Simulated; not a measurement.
Ideal-gas functions of CH₃AlFNS, SMILES `F[CH]1[NH][Al]1[SH]` at 500 K and 1 bar, from a frequency run at PBE0-D4/def2-TZVP.

Molar mass 107.09 g/mol, point group C1 (symmetry number 1), electronic degeneracy 1, moments of inertia 45.25, 371.28, 398.926 u Å². Harmonic wavenumbers (cm⁻¹, unscaled): 103, 131, 188, 260, 412, 454, 564, 651, 694, 803, 962, 1042, 1094, 1233, 1352, 2702, 3082, 3592.

Use S(trans) = R[1.5 ln M + 2.5 ln T − 1.1517]; rotational temperatures θ = 24.2544 K / I; S(rot) = R[ln(√π/σ · √(T³/θAθBθC)) + 1.5]; for each mode x = 1.438777 ν̃/T, S = R[x/(eˣ − 1) − ln(1 − e⁻ˣ)] and H = RT x/(eˣ − 1); 1 cm⁻¹ = 0.0119627 kJ/mol; R = 8.31446 J/(mol·K).

By hand: the entropy, in J/(mol·K).

Translation 177.9. Rotation: θ = 0.536, 0.0653, 0.0608 K, giving 120.3. Vibration, mode by mode: 18.46, 16.48, 13.52, 10.92, 7.37, 6.66, 5.14, 4.21, 3.82, 2.98, 2.08, 1.73, 1.54, 1.12, 0.85, 0.03, 0.01, 0.00, in all 96.9. Electronic 0.0. Sum 395.1 J/(mol·K).

By hand: H − E and G − E in kJ/mol, counted from the electronic energy.

Zero-point energy ½ × 19319 × 0.0119627 = 115.6; thermal vibration 25.3; translation, rotation and pV give 4 RT = 16.6. H − E = 157.5 kJ/mol, and G − E = 157.5 − 500 × 395.1/1000 = -40.1 kJ/mol.

Vibration gives 25 % of the entropy, 34.9 J/(mol·K) of it from the modes under 150 cm⁻¹: soft modes count most, and the harmonic formula is weakest for them. The sum counts one conformer and one mirror image; others add a mixing term.

Wall times of runs on this molecule (8 atoms): PBE0-D4/def2-TZVP relaxation, 48 s; PBE0-D4/def2-TZVP vibrational analysis, 2.4 min. They ran on 2 threads of AMD EPYC 7B13. The hosts were shared, and the program was a development build.
